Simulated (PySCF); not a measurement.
CH3S (SMILES [CH2]S), doublet, geometry from GFN2-xTB.

Input for PySCF:
```python
from pyscf import gto, scf, dft

mol = gto.Mole()
mol.atom = '''
    C     0.08133729    1.12203680   -0.12550724
    S    -0.07291609   -0.56203814    0.13309778
    H     0.80181200   -0.95782336   -0.79481219
    H    -0.53276719    1.73924269    0.49787221
    H     0.40958879    1.47897019   -1.07958105
'''
mol.basis = 'def2-sv(p)'
mol.spin = 1
mol.verbose = 4
mol.build()

mf = dft.UKS(mol)
mf.xc = 'bp86'
mf.kernel()
```

What does this run give for the number of basis functions, nuclear repulsion energy, Mulliken (on the basis functions themselves) charges in atom order, <S^2>, dipole moment, total energy?


The number of basis functions is 38 and the nuclear repulsion energy comes out as 51.0672 Eh. The Mulliken (on the basis functions themselves) charges in atom order is C1 -0.39, S2 -0.07, H3 0.16, H4 0.16, H5 0.15. The <S^2> comes out as 0.753 and the dipole moment is 0.98 D. The total energy comes out as -437.9123 Eh.

These values belong to the state on which the SCF converged, which isn't shown to be the lowest.
